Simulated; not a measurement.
Reaction (isomerisation): `C#C[Si](C)(C)Cl` → `C=C=C([SiH3])CCl`

Computed with an electronic-structure code on PBE0-D4/def2-TZVP structures; ΔE is electronic, products minus reactants. CCSD(T)/CBS is the MP2 limit (def2-TZVPP, def2-QZVPP) plus CCSD(T) − MP2 in def2-TZVPP, frozen cores. DFT in def2-TZVPP. One conformer a species, not always the lowest.

CCSD(T)/CBS gives +267.5 kJ/mol.

Task: Another level gave +252.4 kJ/mol. Which?
A. r2SCAN-D4/def2-TZVPP
B. PBE0-D4/def2-TZVPP
C. PBE-D4/def2-TZVPP
D. B2PLYP/def2-TZVPP

Result: A. r2SCAN-D4 252.4, B2PLYP 259.3, PBE-D4 231.2, PBE0-D4 243.9 kJ/mol.

Largest T1 diagnostic among the species: 0.012.

From PBE to PBE0 (25 % exact exchange), in def2-TZVPP and without D4, ΔE moves by +12.6 kJ/mol.

CCSD(T)/CBS has its own doubt, a few kJ/mol and more with outer-core shells, so smaller differences from it don't rank the levels.

Wall times of runs on species here: PBE0-D4/def2-TZVP relaxation (2 runs), 12 to 34 s each. They ran on one NVIDIA H100 GPU, with 2 threads of AMD EPYC 7R13. Shared hosts and GPUs; development build.
